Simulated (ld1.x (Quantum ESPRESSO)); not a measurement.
# Varying the TM semilocal potential for polonium

Base potential:

polonium, norm-conserving Troullier–Martins (semilocal form), made with ld1.x (Quantum ESPRESSO) 7.5 (PBE, scalar-relativistic). Core [Kr] 4d10 4f14 5s2, reference 5p6 5d10 6s2 6p4. Waves: 5p (bound): rc 1.20 bohr; 5d (bound): rc 1.95 bohr; 6s (bound): rc 1.90 bohr. Local part: the s channel. Core correction: a·sin(br)/r model core inside 0.90 bohr.

Occupied shells without a wave of their own: 6p. They enter only through the test configuration that unscreens the potential, and ld1.x also counts them in the model core charge.

Cutoffs, loose and tight: the cutoffs (Ry, on a coarse ladder) from which the occupation-weighted sum of valence levels, in a spherical-Bessel basis at the reference potential, stays within 10 and 1 mRy of its value at 400 Ry. They do not see the model core or the augmentation charge, which bear on the density cutoff. Test errors are all-electron minus pseudo excitation energies from the reference, over the configurations 5p6 5d10 6s2 6p3; 5p6 5d10 6s2 6p2; 5p6 5d10 6s2 6p1; 5p6 5d9 6s2 6p4; 5p5 5d10 6s2 6p4; 5p6 5d9 6s2 6p5; 5p6 5d10 6s1 6p4. A dash means not determined; rows that change the core or the reference have their own tests.

With those shells counted twice in exchange and correlation these files are broken, and their errors move erratically; no question is asked of them.

A semilocal file is local in each channel, so a ghost entry of none says nothing of the separable form that plane-wave codes build from it.

```csv
change,outcome,"cutoff, loose","cutoff, tight",bound ghosts,largest test error (meV)
base,"generated, misses its reference levels by 0.32 eV",140 Ry,180 Ry,none,-2768
wave 5p (bound): rc 1.20 bohr becomes 5p (bound): rc 0.80 bohr,"generated, misses its reference levels by 0.18 eV",over 300 Ry,over 300 Ry,none,-1999
wave 5p (bound): rc 1.20 bohr becomes 5p (bound): rc 0.92 bohr,generated,200 Ry,300 Ry,none,-1509
wave 5p (bound): rc 1.20 bohr becomes 5p (bound): rc 1.00 bohr,generated,180 Ry,300 Ry,none,-1539
wave 5p (bound): rc 1.20 bohr becomes 5p (bound): rc 1.14 bohr,"generated, misses its reference levels by 0.19 eV",160 Ry,230 Ry,none,-2052
wave 5p (bound): rc 1.20 bohr becomes 5p (bound): rc 1.36 bohr,"generated, misses its reference levels by 0.70 eV",80 Ry,140 Ry,none,-4863
wave 5p (bound): rc 1.20 bohr becomes 5p (bound): rc 1.48 bohr,"generated, misses its reference levels by 1.02 eV",70 Ry,110 Ry,none,-6622
wave 5p (bound): rc 1.20 bohr becomes 5p (bound): rc 1.60 bohr,"generated, misses its reference levels by 1.37 eV",70 Ry,90 Ry,none,-8507
wave 5p (bound): rc 1.20 bohr becomes 5p (bound): rc 1.70 bohr,"generated, misses its reference levels by 1.59 eV",60 Ry,90 Ry,none,-9630
wave 5p (bound): rc 1.20 bohr becomes 5p (bound): rc 1.84 bohr,"generated, misses its reference levels by 1.86 eV",60 Ry,100 Ry,none,-11020
```

Reading the sweep of the p radius (base included, trends over the rows without a ghost): The loose cutoff falls from 200 Ry at 0.92 to 60 Ry at 1.84 bohr. A larger radius leaves more room for a smooth pseudo-wave, so fewer plane waves are needed; a smaller one forces it to follow the all-electron wave where it bends sharply. The median size of the test errors (rows with all tests solved) rises from 217.1 meV at 0.8 to 2235.2 meV at 1.84 bohr. More of the atom is replaced by a form fitted at one configuration, so other configurations suffer as the radius grows.

Time and hardware: 10 timed runs behind this took 1.7 to 2.8 s of wall time each (median 1.8 s), on one thread (processor not recorded).
